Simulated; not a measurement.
Values are calculated unless marked as measured or tabulated.
The strontium ion Sr+, 37 electrons, occupied as [Kr] 5s1. Code: a radial shooting solver on a logarithmic mesh with Libxc functionals. Model: Dirac Kohn-Sham, PBE, spin-unpolarised, spherical densities, finite nucleus; Fermi nuclear charge, rms radius 4.224 fm.

Radial electron density D(r) = 4 pi r^2 rho(r):

r (bohr),D(r) (e/bohr)
0.003147,4.514
0.004198,7.248
0.005644,11.47
0.007527,17.29
0.01004,24.86
0.0135,33.84
0.018,42.07
0.02401,47.19
0.03228,47.00
0.04306,42.59
0.05789,39.83
0.07721,45.09
0.103,54.99
0.1385,55.94
0.1847,43.05
0.2463,33.41
0.3311,38.61
0.4417,40.16
0.5891,26.03
0.792,11.52
1.056,7.776
1.409,6.711
1.894,3.578
2.526,1.218
3.37,0.4790
4.53,0.2414
6.042,0.07198
8.059,0.008624
10.84,0.0002753

D(r) has 3 maxima, at r = 0.0275, 0.122, 0.398 bohr, and minima at 0.0565, 0.252 bohr, inside which lie 2.08, 11.03 electrons.

Cost: the run behind this needed 0.08 s (wall time) on one thread (processor not recorded).
